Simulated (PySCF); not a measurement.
C2H7ClGe, SMILES C[CH2][GeH2][Cl]. Heavy atoms are numbered as in [GeH2:1]([Cl:2])[CH2:3][CH3:4]. Hydrogens are named by the atom that carries them.

Geometry optimised at PBE0-D3(BJ)/def2-SVP. The values are those of a single conformer.

These are B3LYP/def2-TZVP (PySCF) values and carry that method's errors.

ESP charges are fitted to the potential on shells at 1.4 to 2.0 van der Waals radii. Atomic charges (e), one atom of each kind:

```json
[
 {"atom": "Ge1 (GeH2)", "Mulliken": "0.38", "IAO": "0.72", "meta-Löwdin": "0.61", "Löwdin": "0.22", "ESP fit": "0.23"},
 {"atom": "Cl2", "Mulliken": "-0.34", "IAO": "-0.35", "meta-Löwdin": "-0.34", "Löwdin": "0.06", "ESP fit": "-0.22"},
 {"atom": "C3 (CH2)", "Mulliken": "-0.28", "IAO": "-0.49", "meta-Löwdin": "-0.38", "Löwdin": "-0.46", "ESP fit": "0.02"},
 {"atom": "C4 (CH3)", "Mulliken": "-0.34", "IAO": "-0.40", "meta-Löwdin": "-0.32", "Löwdin": "-0.33", "ESP fit": "-0.30"},
 {"atom": "H on Ge1", "Mulliken": "-0.01", "IAO": "-0.10", "meta-Löwdin": "-0.07", "Löwdin": "-0.06", "ESP fit": "-0.03"},
 {"atom": "H on C3", "Mulliken": "0.12", "IAO": "0.14", "meta-Löwdin": "0.12", "Löwdin": "0.14", "ESP fit": "0.04"},
 {"atom": "H on C4", "Mulliken": "0.11", "IAO": "0.13", "meta-Löwdin": "0.11", "Löwdin": "0.12", "ESP fit": "0.09"}
]
```
